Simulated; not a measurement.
H3AlNS, SMILES `[NH2][Al-][SH]` (charge -1, multiplicity 3).

Cartesian coordinates (Å):
SMILES: [NH2][Al-][SH]
```xyz
6

N     -1.4359     0.0311    -0.0781
Al     0.1297     0.9405    -0.4189
S      2.1581     0.3754     0.5178
H     -1.6030    -0.8753    -0.4907
H     -1.8537     0.0609     0.8409
H      2.6048    -0.5327    -0.3710
```
Charge -1, spin multiplicity 3.

Q: Give the natural occupations of the active orbitals, the CASSCF energy and the corrected energy for frozen-core SC-NEVPT2@CASSCF(6e,6o)/aug-cc-pVTZ // PBE0-D3(BJ)/def2-TZVPD.

A: 
```yaml
natural_occupations: 1.98, 1.98, 1.00, 1.00, 0.02, 0.02
CASSCF energy: -695.7781 Ha
corrected_energy: -696.1969 Ha
```
